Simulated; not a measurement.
Task: Isoelectronic series with 90 electrons, all held in the configuration [Rn] 6d2 7s2, which need not be the ground one along the series. Calculated with a radial shooting solver on a logarithmic mesh with Libxc functionals: scalar-relativistic Kohn-Sham, BLYP, spin-polarised, spherical densities, finite nucleus; open shells are filled with parallel spins first (spin-orbit coupling, left out, can overturn this in heavy ions); Fermi nuclear charge, rms radius of each element as measured or else 0.836 A^(1/3) + 0.57 fm. Total energies (hartree) and mean radii <r> (bohr) (* marks an orbital that is empty in some or all of the ions):

ion    E (hartree)  6d down*   6d up  7s down
Th     -26434.6964     3.240   3.124    4.163
Cf8+   -32891.3436     1.606   1.603    2.157
Fl24+  -48963.1282    0.9754  0.9751    1.255

Estimate the row of Sg16+.

Result: E (hartree) -40348.0037; 6d down* 1.199; 6d up 1.198; 7s down 1.577.

Timing: 4 timed runs behind this needed 0.42 to 0.46 s of wall time each, on one thread (processor not recorded).
